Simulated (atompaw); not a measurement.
## Building the PAW (atompaw) potential for Ra (LDA (PW92), scalar-relativistic).

radium, PAW, made with atompaw 4.2.0.5 (LDA (PW92), scalar-relativistic). Core [Rn], reference 6d1 7s1 7p0. Waves: 7s (bound): rc 3.00 bohr; 7s channel at 1.85 Ry: rc 2.25 bohr; 7p (bound, empty): rc 3.00 bohr; 7p channel at 0.5 Ry: rc 3.00 bohr; 6d (bound): rc 3.00 bohr; 6d channel at 0.5 Ry: rc 3.00 bohr. Local part: bessel scheme, radius 2.40 bohr. Core correction: smooth core density matched at 1.60 bohr. Augmentation charge: sinc compensation charge, radius 2.70 bohr; PAW radius 3.00 bohr; waves and projectors: modrrkj vanderbiltortho.

All-electron outer shells of the reference configuration (LDA (PW92), scalar-relativistic, ld1.x):

| shell | level (eV) | outermost node (bohr) | outermost maximum (bohr) |
| --- | --- | --- | --- |
| 6s | -34.71 | 0.86 | 1.51 |
| 6p | -16.28 | 0.98 | 1.84 |
| 7s | -3.27 | 2.00 | 4.05 |
| 6d | -1.24 | 1.22 | 3.11 |
| 7p | -1.04 | 2.58 | 5.96 |

(1) Is a potential produced?

Results:

(1) No. atompaw 4.2.0.5 stopped with "atompaw: The overlap operator has at least one negative eigenvalue!": the overlap operator built from these waves and projectors is not positive definite.

Timing: the atompaw run behind this lasted 8.5 s of wall time on one thread (processor not recorded).
